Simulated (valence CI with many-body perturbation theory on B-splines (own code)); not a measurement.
## Sg IV: key properties

Computed by relativistic CI+MBPT: three valence electrons over a frozen Dirac-Fock core [Rn] 5f14, radial functions for each j: 7 s, 7 p, 8 d, 6 f, 4 g, 1 h, with the one-electron correlation potential Σ1, the two-electron term Σ2, the three-electron term Σ3, Breit, model QED; selected CI, second order for the rest, scaled by the run's own slope (own B-spline code, finite nucleus).

No measured levels were compared; by estimate terms of the open shell hold to 2 to 4 % of their energy, and close levels can change places; different configurations can be misplaced against each other by 1,000 to 8,000 cm⁻¹. Only levels of the ground parity were solved; by the run's estimate the other parity begins above the list, which can be wrong where configurations are misplaced.

Levels are named by their leading jj configuration (3d3/2^4 stands for four electrons in 3d with j = 3/2), which in mixed levels can hold well under half, so a name can repeat and another be missing.

Rates and lifetimes use the calculated energies. Strong lines usually hold to 10 to 20 %, long lifetimes can be off by a factor of two.

**Question.** What is the ground level?

**Answer.** (6d3/2^3) J=3/2, composition 47 % 6d³ ⁴F + 26 % 6d³ ²D + 7 % 6d³ ²P, g = 0.654.

**Question.** How well does LS coupling describe the low levels?

**Answer.** Among the lowest 20 levels the leading LS term, summed over configurations, holds 67 % on average. For single configurations the figures are 59 % in LS and 70 % in jj coupling. Terms mix most in the J = 5/2 level at 19679 cm⁻¹, where the leading one holds 36 %.

**Question.** Name the longest-lived excited levels whose lifetime is computed, and their main decay.

**Answer.** (6d3/2^2 7s) J=3/2 at 5245 cm⁻¹ lives 261 s, mostly by M1 to (6d3/2^3) J=3/2.

**Question.** What is the ionisation energy?

**Answer.** 35.529 eV; NIST lists 35.5 ± 0.5 eV (semi-empirical).

The run behind this took 83 s (wall time) on one thread of Arm Neoverse V2. The host was shared with other jobs.
